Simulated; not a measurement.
Program: an electronic-structure code.

The input (input.yaml):

```yaml
crystal:
  lattice:
    - [0.0, 5.43, 5.43]
    - [5.43, 0.0, 5.43]
    - [5.43, 5.43, 0.0]
  atoms:
    - { symbol: Si, position: [0.00080432, -0.00232347, 0.00083872] }
    - { symbol: Si, position: [0.12546522, 0.12450173, 0.12544981] }
    - { symbol: Si, position: [-0.00200338, 0.00091386, 0.50067161] }
    - { symbol: Si, position: [0.12523028, 0.12470785, 0.62474226] }
    - { symbol: Si, position: [0.00087247, 0.50093194, 0.00087323] }
    - { symbol: Si, position: [0.12497383, 0.62515349, 0.12499597] }
    - { symbol: Si, position: [0.00078679, 0.50099339, 0.49746682] }
    - { symbol: Si, position: [0.12557881, 0.62559958, 0.62439931] }
    - { symbol: Si, position: [0.5007098, 0.0009605, -0.00217978] }
    - { symbol: Si, position: [0.62470411, 0.12466329, 0.12526392] }
    - { symbol: Si, position: [0.50026263, 0.00068654, 0.50031611] }
    - { symbol: Si, position: [0.62517047, 0.12411337, 0.62506029] }
    - { symbol: Si, position: [0.49743989, 0.50097725, 0.00080894] }
    - { symbol: Si, position: [0.62440589, 0.6256025, 0.12556577] }
    - { symbol: Si, position: [0.50136933, 0.49595904, 0.50137843] }
    - { symbol: Si, position: [0.62442165, 0.6255444, 0.6244191] }
    - { symbol: Co, position: [0.3762618, 0.86945367, 0.37570361], spin: 0.82 }
magnetization:
  spin_polarized: true
basis:
  ecutwfc: 420.0
kpoints:
  mp_grid: { grid: [2, 2, 2] }
hamiltonian:
  xc: lda
  pseudopotentials: { kind: paw, paw: { folder: soft_1 } }
scf:
  occupations: { method: gaussian, width: 0.05 }
  lower_state_search: "off"
  max_iter: 98
neb:
  images: 5
  f_tol: 0.05
  initial_path: linear
  max_iterations: 8
  optimiser: quickmin
  final_atoms:
    - { symbol: Si, position: [-0.00105763, -0.00037633, 0.0004771] }
    - { symbol: Si, position: [0.12356653, 0.12380107, 0.12427414] }
    - { symbol: Si, position: [7.294e-05, 0.00021605, 0.49970761] }
    - { symbol: Si, position: [0.12374355, 0.12382528, 0.62781411] }
    - { symbol: Si, position: [0.00036354, 0.49918196, 0.00053604] }
    - { symbol: Si, position: [0.1242762, 0.62692384, 0.12424362] }
    - { symbol: Si, position: [0.00045427, 0.49917097, 0.49961302] }
    - { symbol: Si, position: [0.12754743, 0.6239007, 0.6241628] }
    - { symbol: Si, position: [0.49884839, 0.00058434, 0.00059413] }
    - { symbol: Si, position: [0.62622677, 0.12462779, 0.12450215] }
    - { symbol: Si, position: [0.498968, 0.00055532, 0.49981118] }
    - { symbol: Si, position: [0.6238286, 0.12757934, 0.62424874] }
    - { symbol: Si, position: [0.4993874, 0.49979716, 0.0003678] }
    - { symbol: Si, position: [0.6241021, 0.62428102, 0.12743084] }
    - { symbol: Si, position: [0.5000371, 0.50007379, 0.49993649] }
    - { symbol: Si, position: [0.62418665, 0.62427002, 0.62410298] }
    - { symbol: Co, position: [0.24835709, 1.24940581, 0.25071322] }
  order_check: true
```

Run as:

```bash
$ dft run input.yaml --threads 2 --pin off --max-ram 5120MiB --backend cpu --events-out ev --progress --plain --runs-dir out
```

Task: What does the program answer?

Result: The program refused the input.

```
Error: YAML parse error: error: line 42 column 14: unknown variant `quickmin`, expected one of quadratic_models, fire, lbfgs
  --> <input>:42:14
   |
40 |   initial_path: linear
41 |   max_iterations: 8
42 |   optimiser: quickmin
   |              ^ unknown variant `quickmin`, expected one of quadratic_models, fire, lbfgs
43 |   final_atoms:
44 |     - { symbol: Si, position: [-0.00105763, -0.00037633, 0.0004771] }
```

The LDA path search behind this (17 atoms in its input) lasted 0.02 s of wall time on 2 threads of AMD EPYC 9R45 (Zen 5). The host was shared, so the time is rough. The program was a development build.
